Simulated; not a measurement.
Effect of the nuclear size on the curium ion Cm93+, [He] 2s1. All-electron calculation, Dirac Kohn-Sham, LDA (Slater exchange, Perdew-Wang correlation), spin-unpolarised, spherical densities, finite nucleus; Fermi nuclear charge, rms radius 5.8153 fm. Program: a radial shooting solver on a logarithmic mesh with Libxc functionals. The rms radius is varied about that value; shifts are against it.

rms radius (fm),total energy shift (eV),density at nucleus (e/bohr^3),1s1/2 shift (meV),2s1/2 shift (meV),2p1/2 (empty) shift (meV),3s1/2 (empty) shift (meV)
4.6813,-168,8.607e+06,-74900,-14400,-1560,-4270
5.3094,-76.6,7.955e+06,-34200,-6570,-715,-1950
5.8153,0,7.515e+06,0.000,0.000,0.000,0.000
6.391,90.3,7.083e+06,40300,7740,845,2290
6.9435,180,6.724e+06,80300,15400,1690,4570

Slopes of the eigenvalues against <r^2> in GHz/fm^2, as finite differences over the two radii next to the reference (eigenvalue slopes, not the field-shift constants of lines): 1s1/2 1420000, 2s1/2 273000, 2p1/2 (empty) 29800, 3s1/2 (empty) 81000.

Timing: 5 timed runs behind this took 0.03 s of wall time each, on one thread (processor not recorded).
